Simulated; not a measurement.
Start from `C=CC(C=C)=CC` and change one atom or group to get `C=C/C=C/C`.

PBE0-D4/def2-TZVP geometries, multiplicity 1. Each molecule was computed in one conformer, which needn't be the lowest.

| property | `C=CC(C=C)=CC` |
| --- | --- |
| HOMO–LUMO gap (PBE/def2-TZVPP) / eV | 3.58 |
| size of the dipole moment (ωB97M-V/def2-TZVPP) / D | 0.76 |
| HOMO–LUMO gap (ωB97M-V/def2-TZVPP) / eV | 9.50 |
| HOMO–LUMO gap (B3LYP/def2-TZVPP) / eV | 5.05 |
| size of the dipole moment (PBE/def2-TZVPP) / D | 0.84 |
| LUMO energy (PBE0/def2-TZVPP) / eV | -0.81 |

**Question.** Give the same properties after the change, and the shifts. (Best estimate.)

**Answer.** Computed: 
```tsv
property	`C=C/C=C/C`	shift
HOMO–LUMO gap (PBE/def2-TZVPP) / eV	3.95	0.37
size of the dipole moment (ωB97M-V/def2-TZVPP) / D	0.66	-0.10
HOMO–LUMO gap (ωB97M-V/def2-TZVPP) / eV	10.00	0.50
HOMO–LUMO gap (B3LYP/def2-TZVPP) / eV	5.46	0.41
size of the dipole moment (PBE/def2-TZVPP) / D	0.73	-0.11
LUMO energy (PBE0/def2-TZVPP) / eV	-0.60	0.21
```

With PBE0 the HOMO falls by 0.22 eV and the LUMO rises by 0.21 eV, so the gap widens by about 0.43 eV. PBE moves the HOMO by -0.19 eV and ωB97M-V by -0.27 eV. Dipoles are sizes alone; their direction can turn.

B3LYP here is the variant with VWN-RPA as its local correlation; programs differ in this.

Positive LUMOs are unbound, so they and the gaps depend on the basis.

Wall-clock times of runs on species here (13 to 17 atoms): PBE0-D4/def2-TZVPP single point (2 runs), 2.1 to 2.4 s each on 2 to 4 threads, plus one NVIDIA H100 GPU for one of the runs; PBE0-D4/def2-TZVP vibrational analysis, 2.5 min on 4 threads. They ran on AMD EPYC 7R13 or Arm Neoverse V1 (where recorded). Some hosts and some GPUs were shared, so the times are rough. The program was a development build.
